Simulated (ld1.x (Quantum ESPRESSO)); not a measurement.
**Pseudopotential generation for V: TM, LDA (PZ), scalar-relativistic.**

* Element: V
* Generator: ld1.x (Quantum ESPRESSO) 7.5
* Type: norm-conserving Troullier–Martins (Kleinman–Bylander form)
* Functional: LDA (PZ)
* Relativity: scalar-relativistic
* Frozen core: [Ne]
* Valence charge: 13
* Reference configuration: 3s2 3p6 3d3 4s2 4p0
* Partial waves: 3s (bound): rc 0.70 bohr; 3p (bound): rc 1.40 bohr; 3d (bound): rc 1.35 bohr
* Local potential: the d channel
* Core correction: Bessel-smoothed model core inside 0.70 bohr

Occupied shells without a wave of their own: 4s. They enter only through the test configuration that unscreens the potential, and ld1.x also counts them in the model core charge.

All-electron outer shells of the reference configuration (LDA (PZ), scalar-relativistic, ld1.x):

```csv
shell,level (eV),outermost node (bohr),outermost maximum (bohr)
2s,-601.09,0.09,0.26
2p,-502.84,–,0.21
3s,-69.83,0.38,0.82
3p,-43.95,0.35,0.84
3d,-5.38,–,0.88
4s,-4.85,1.17,2.72
4p,-1.53,1.30,3.63
```

Estimate the cutoffs (Ry, on a coarse ladder) from which the occupation-weighted sum of valence levels, in a spherical-Bessel basis at the reference potential, stays within 10 and 1 mRy of its value at 400 Ry.

300 Ry and over 300 Ry.

Does the potential have ghost states?

No extra level below or beside the all-electron valence levels (s, p, d, f tested).

Which valence shell sets the plane-wave cutoff?

3s: its level needs over 300 Ry to come within 1 mRy, against 260 Ry for 4s.

Tests: 3s2 3p6 3d3 4s1 4p0; 3s2 3p6 3d3 4s0 4p0; 3s2 3p6 3d2 4s0 4p0; 3s2 3p6 3d2 4s2 4p1; 3s2 3p6 3d3 4s0 4p1; 3s2 3p6 3d3 4s0 4p2; 3s2 3p6 3d4 4s0 4p0. Which has the largest error in its energy relative to the reference configuration, and how large is it?

3s2 3p6 3d2 4s0 4p0, with -1570 meV (all-electron minus pseudo) on +51.64 eV.

ld1.x takes every shell without a wave as core, so the model core holds the 4s electrons as well and exchange and correlation see them twice. This cancels in the reference configuration, but the file is broken for other ones, and its errors say nothing about a proper core correction.

The run behind this took 2 s on one thread (processor not recorded).
